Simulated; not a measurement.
Saddle point of C2H11NSi, closed shell (CH₆Si ([CH3][SiH3]) + CH₅N ([CH3][NH2]) → CH₇NSi ([CH3][NH][SiH3]) + CH₄; bonds formed: Si1–N7, C2–H6; bonds broken: Si1–C2, H6–N7), PBE0-D4/def2-TZVP structure:

Si1  (-1.223, -0.429, -0.050)
C2  (0.698, -1.539, 0.822)
H3  (-2.276, 0.439, -0.721)
H4  (-1.541, -1.759, -0.623)
H5  (-1.490, -0.132, 1.377)
H6  (0.743, -0.375, -0.226)
N7  (0.212, 0.473, -0.832)
C8  (0.449, 1.838, -0.369)
H9  (-0.005, -2.197, 1.339)
H10  (1.315, -1.075, 1.603)
H11  (1.349, -2.199, 0.231)
H12  (0.231, 0.400, -1.844)
H13  (1.341, 2.258, -0.836)
H14  (0.605, 1.814, 0.712)
H15  (-0.406, 2.483, -0.582)
(Å)

Energies are electronic, without zero-point energy. Barriers and step energies count from the start structure reached by relaxing down the imaginary mode; all methods use the PBE0-D4 structures, on which another method's saddle can fall below an end. Basis: def2-TZVPP, with def2-QZVPP for the basis limit; cores frozen in the correlated methods. B3LYP uses VWN-RPA correlation. Extrapolation: Hartree–Fock as exp(−7.88 √X), correlation as X^−2.97.

| method | barrier (eV) | step energy (eV) |
| --- | --- | --- |
| SPW92 | 1.568 | -0.367 |
| PBE-D4 | 1.889 | -0.389 |
| BLYP-D4 | 2.057 | -0.466 |
| r2SCAN-D4 | ? | -0.441 |
| B97M-V | ? | -0.433 |
| PBE0-D4 | 2.045 | -0.406 |
| B3LYP-D4 | 2.177 | -0.475 |
| r2SCAN0-D4 | 2.120 | -0.444 |
| BHLYP-D4 | 2.371 | -0.497 |
| CAM-B3LYP-D4 | 2.230 | -0.485 |
| wB97X-V | 2.232 | -0.439 |
| wB97M-V | 2.174 | -0.427 |
| B2PLYP | ? | -0.489 |
| PBE-QIDH | 2.148 | -0.444 |
| RPA on PBE | 2.226 | -0.453 |
| HF | 2.900 | -0.561 |
| MP2 | 2.128 | -0.479 |
| CCSD | 2.333 | -0.461 |
| CCSD(T) | 2.217 | -0.449 |

Problem. Fill in the withheld barriers. (Judge from chemistry; the value comes from the calculation.)

Solution. By the calculation: r2SCAN-D4 2.019; B2PLYP 2.238; B97M-V 2.216 eV. Each is the energy of the saddle less that of the start structure, by the same method.

For comparison, the barrier by CCSD(T) at an estimated basis limit (MP2 extrapolated from triple and quadruple zeta, plus CCSD(T) − MP2 in triple zeta) is 2.197 eV.

The T1 diagnostic stays at or below 0.011.

Labels in which every atom is bracketed show which atoms are joined, not bond orders.

For scale, one of the runs: CCSD(T)/def2-TZVPP, 289 basis functions, launched by `dft run in.yaml --threads 8 --pin off --events-out ev --progress --plain --max-ram 19148MiB`. Hardware: 8 CPU threads of an Arm Neoverse V2, shared host. Wall time 99 s; peak host memory 9 GiB.
